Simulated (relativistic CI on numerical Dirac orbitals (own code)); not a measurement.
Radial Dirac CI calculation of Tm2+.

Command:

```sh
python run_levels.py task.json out
```

Input:

```
atom Tm  Z=69  charge=2  electrons=67
nucleus A=169  rms_radius_fm=5.2256
hamiltonian dirac-coulomb  breit=on  qed=on  c_scale=2
orbitals kli  potential=per-configuration
slater_scale 1
correlation none
mixing on
grid step=0.0125 r_max=86.5
scf mixing=0.4 start=green max_iterations=150 tolerance=0.0001 node_fill=0.05
configurations
  [Xe] 4f13
  [Xe] 4f12 6s
  [Xe] 4f12 5d
  [Xe] 4f12 6p
  [Xe] 4f11 6s2
end
```

Output:

```
SCF 1: [Xe] 4f13
 iter      energy (Ha)   residual   last orbital (Ha)
    1    -13053.295214   3.18e+00     -3.47795
    2    -13081.915604   4.42e-01     -2.10114
    3    -13082.540590   1.87e-01     -1.86338
    4    -13082.732301   1.15e-01     -1.84295
    5    -13082.752593   3.83e-02     -1.79026
    6    -13082.762482   1.63e-02     -1.81419
    7    -13082.759766   4.62e-03     -1.81561
    8    -13082.759130   1.37e-03     -1.81535
    9    -13082.758874   5.81e-05     -1.81521
SCF 2: [Xe] 4f12 6s
 iter      energy (Ha)   residual   last orbital (Ha)
    1    -13058.210806   2.92e+00     -1.07323
    2    -13081.639654   5.67e-01     -0.79292
    3    -13082.349713   1.70e-01     -0.71602
    4    -13082.502703   1.93e-01     -0.69855
    5    -13082.528052   6.02e-02     -0.68286
    6    -13082.543782   8.72e-03     -0.68511
    7    -13082.543968   8.20e-03     -0.68472
    8    -13082.542714   8.63e-04     -0.68401
    9    -13082.542902   1.34e-04     -0.68401
   10    -13082.542884   2.09e-05     -0.68400
SCF 3: [Xe] 4f12 5d
 iter      energy (Ha)   residual   last orbital (Ha)
    1    -13056.998391   2.96e+00     -1.85697
    2    -13081.669607   5.41e-01     -0.96646
    3    -13082.378402   1.74e-01     -0.77894
    4    -13082.535323   1.96e-01     -0.75107
    5    -13082.564115   5.66e-02     -0.71557
    6    -13082.578454   1.04e-02     -0.72716
    7    -13082.578927   1.04e-02     -0.72574
    8    -13082.577387   8.96e-04     -0.72393
    9    -13082.577492   4.37e-04     -0.72389
      ... 11 steps not shown
SCF 5: [Xe] 4f11 6s2
 iter      energy (Ha)   residual   last orbital (Ha)
    1    -13062.087377   2.58e+00     -1.07323
    2    -13080.980626   5.41e-01     -0.82137
    3    -13081.787116   1.66e-01     -0.75331
    4    -13081.916709   1.39e-01     -0.74610
    5    -13081.929401   3.71e-02     -0.73623
    6    -13081.936950   3.84e-03     -0.73972
    7    -13081.936941   3.25e-03     -0.73955
    8    -13081.936522   3.43e-04     -0.73910
    9    -13081.936585   2.80e-05     -0.73911
orbital energies (Ha): 4p3/2 -12.2173  4d3/2 -7.3179  4d5/2 -7.2419  5s -2.5886  5p1/2 -1.8593  5p3/2 -1.8152  4f5/2 -1.1526  4f7/2 -1.1408
configuration averages (Ha): Dirac-Coulomb, Breit, QED
  4f13                        -13082.758874    3.178884    5.659101
  4f12 6s                     -13082.542884    3.179958    5.659930
  4f12 5d                     -13082.577563    3.179820    5.659553
  4f12 6p                     -13082.395406    3.179973    5.659680
  4f11 6s2                    -13081.936585    3.181239    5.660957
levels: no., configuration, term, J, E (cm-1), weight
   1 4f13                   2F*  7/2              0.0  1.00
   2 4f13                   2F*  5/2           2381.1  1.00
   3 4f12 5d                4F   9/2          18920.8  0.98
   4 4f12 5d                4F   7/2          20546.4  0.96
   5 4f12 5d                4K   17/2         21741.8  1.00
   6 4f12 5d                4F   5/2          21916.8  0.98
   7 4f12 5d                4K   15/2         22232.8  0.74
   8 4f12 5d                4G   11/2         22430.5  0.98
   9 4f12 5d                4F   3/2          22910.3  0.99
  10 4f12 5d                4K   13/2         23616.3  0.88
  11 4f12 5d                4G   9/2          23861.6  0.93
  12 4f12 5d                4K   11/2         24817.5  0.97
  13 4f12 5d                2K   15/2         24890.9  0.73
  14 4f12 5d                4G   7/2          25055.5  0.94
lowest total energy -13073.925614 Ha
end: converged
```

Against the reference input this run has: speed of light × 2, SCF tolerance 0.0001. The reference run ends at -13551.175658 Ha with Breit and QED terms. With a changed speed of light or nuclear radius the levels are not those of the real ion, and the QED model is not rescaled.

With so few configurations and no correlation the model can put configurations in the wrong order; the tabulated ground configuration is [Xe] 4f13. Terms and fine structure of an open d or f shell near neutrality can be off by tens of per cent either way. Levels that differ in their count of f electrons can be misplaced by tens of thousands of cm⁻¹.
